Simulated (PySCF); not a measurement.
Running PySCF for HAt

File input.py (PySCF 2.14):

```python
from pyscf import gto, dft
from pyscf.geomopt.geometric_solver import optimize

mol = gto.M(
    atom='H 0 0 0; At 0 0 1.745',
    basis='def2-svp',
    ecp={'At': 'def2-svp'},
    charge=0,
    spin=0,
    verbose=3,
)
mf = dft.RKS(mol, xc='hcth407')
mf.kernel()
g = mf.nuc_grad_method()
g.grid_response = True
mol_eq = optimize(g.as_scanner(), maxsteps=30)
print('optimised geometry (angstrom)')
print(mol_eq.tostring('raw'))
print('orbital energies (hartree):', mf.mo_energy[..., max(0, mol.nelec[1]-3):mol.nelec[0]+3].round(4))
```

```bash
$ OMP_NUM_THREADS=1 python input.py
```

It prints:

```
converged SCF energy = -263.743912462953
input.py

Current date and time:

#|     Arguments passed to driver run_optimizer():      |#
customengine              <pyscf.geomopt.geometric_solver.PySCFEngine object>
logIni                    <dir>
maxiter                   30
----------------------------------------------------------
Custom engine selected.
Bonds will be generated from interatomic distances less than 1.20 times sum of covalent radii
6 internal coordinates being used (instead of 6 Cartesians)
Internal coordinate system (atoms numbered from 1):
Distance 1-2
Translation-X 1-2
Translation-Y 1-2
Translation-Z 1-2
Rotation-A 1-2
Rotation-B 1-2
Rotation-C 1-2
<class 'geometric.internal.Distance'> : 1
<class 'geometric.internal.TranslationX'> : 1
<class 'geometric.internal.TranslationY'> : 1
<class 'geometric.internal.TranslationZ'> : 1
<class 'geometric.internal.RotationA'> : 1
<class 'geometric.internal.RotationB'> : 1
<class 'geometric.internal.RotationC'> : 1
> ===== Optimization Info: ====
> Job type: Energy minimization
> Maximum number of optimization cycles: 30
> Initial / maximum trust radius (Angstrom): 0.100 / 0.300
> Convergence Criteria:
> Will converge when all 5 criteria are reached:
>  |Delta-E| < 1.00e-06
>  RMS-Grad  < 3.00e-04
>  Max-Grad  < 4.50e-04
>  RMS-Disp  < 1.20e-03
>  Max-Disp  < 1.80e-03
> === End Optimization Info ===

Geometry optimization cycle 1
Cartesian coordinates (Angstrom)
 Atom        New coordinates             dX        dY        dZ
   H   0.000000   0.000000   0.000000    0.000000  0.000000  0.000000
  At   0.000000   0.000000   1.745000    0.000000  0.000000  0.000000

WARN: Mole.unit (angstrom) is changed to Bohr

converged SCF energy = -263.743912462951
--------------- RKS_Scanner gradients ---------------
         x                y                z
0 H    -0.0000000000     0.0000000000    -0.0088400689
1 At     0.0000000000    -0.0000000000     0.0088400689
----------------------------------------------
cycle 1: E = -263.743912463  dE = -263.744  norm(grad) = 0.0125017
Step    0 : Gradient = 8.840e-03/8.840e-03 (rms/max) Energy = -263.7439124630
Hessian Eigenvalues: 5.00000e-02 5.00000e-02 5.00000e-02 ... 5.00000e-02 5.00000e-02 9.45009e-02

Geometry optimization cycle 2
Cartesian coordinates (Angstrom)
 Atom        New coordinates             dX        dY        dZ
   H   0.000000  -0.000000   0.024751    0.000000 -0.000000  0.024751
  At  -0.000000   0.000000   1.720249   -0.000000  0.000000 -0.024751
converged SCF energy = -263.744046601572
--------------- RKS_Scanner gradients ---------------
         x                y                z
0 H    -0.0000000000    -0.0000000000     0.0065316622
1 At     0.0000000000     0.0000000000    -0.0065316622
----------------------------------------------
cycle 2: E = -263.744046602  dE = -0.000134139  norm(grad) = 0.00923717
Step    1 : Displace = 2.475e-02/2.475e-02 (rms/max) Trust = 1.000e-01 (=) Grad = 6.532e-03/6.532e-03 (rms/max) E (change) = -263.7440466016 (-1.341e-04) Quality = 0.324
Hessian Eigenvalues: 5.00000e-02 5.00000e-02 5.00000e-02 ... 5.00000e-02 5.00000e-02 1.64325e-01

Geometry optimization cycle 3
Cartesian coordinates (Angstrom)
 Atom        New coordinates             dX        dY        dZ
   H   0.000000   0.000000   0.014234    0.000000  0.000000 -0.010517
  At  -0.000000  -0.000000   1.730766   -0.000000 -0.000000  0.010517
converged SCF energy = -263.744166107082
--------------- RKS_Scanner gradients ---------------
         x                y                z
0 H     0.0000000000     0.0000000000    -0.0004117398
1 At    -0.0000000000    -0.0000000000     0.0004117398
----------------------------------------------
cycle 3: E = -263.744166107  dE = -0.000119506  norm(grad) = 0.000582288
Step    2 : Displace = 1.052e-02/1.052e-02 (rms/max) Trust = 1.000e-01 (=) Grad = 4.117e-04/4.117e-04 (rms/max) E (change) = -263.7441661071 (-1.195e-04) Quality = 0.921
Hessian Eigenvalues: 5.00000e-02 5.00000e-02 5.00000e-02 ... 5.00000e-02 5.00000e-02 1.74683e-01

Geometry optimization cycle 4
Cartesian coordinates (Angstrom)
 Atom        New coordinates             dX        dY        dZ
   H   0.000000  -0.000000   0.014858   -0.000000 -0.000000  0.000624
  At  -0.000000   0.000000   1.730142    0.000000  0.000000 -0.000624
converged SCF energy = -263.744166613849
--------------- RKS_Scanner gradients ---------------
         x                y                z
0 H    -0.0000000000    -0.0000000000    -0.0000174763
1 At     0.0000000000     0.0000000000     0.0000174763
----------------------------------------------
cycle 4: E = -263.744166614  dE = -5.06767e-07  norm(grad) = 2.47152e-05
Step    3 : Displace = 6.237e-04/6.237e-04 (rms/max) Trust = 1.414e-01 (+) Grad = 1.748e-05/1.748e-05 (rms/max) E (change) = -263.7441666138 (-5.068e-07) Quality = 1.044
Hessian Eigenvalues: 5.00000e-02 5.00000e-02 5.00000e-02 ... 5.00000e-02 5.00000e-02 1.74683e-01
Converged! =D

    #| If this code has benefited your research, please support us by citing: |#
    #| Wang, L.-P.; Song, C.C. (2016) "Geometry optimization made simple with |#
    #| translation and rotation coordinates", J. Chem, Phys. 144, 214108.     |#
    #|                                     |#
optimised geometry (angstrom)
H           0.00000000       -0.00000000        0.01485754
At         -0.00000000        0.00000000        1.73014246
orbital energies (hartree): [-0.3645 -0.2324 -0.2324 -0.0784  0.2132  0.2664]
```

In short: E(SCF) = -263.743912 Eh, all at the start geometry; optimised bond 1.715 Å with E = -263.744167 Eh after 4 steps.

Run time: 3.9 s on 1 thread of Intel Xeon 6975P-C (shared host), peak memory 0.23 GiB.

The last line lists the levels of the start geometry. Stability towards an unrestricted solution was not tested.
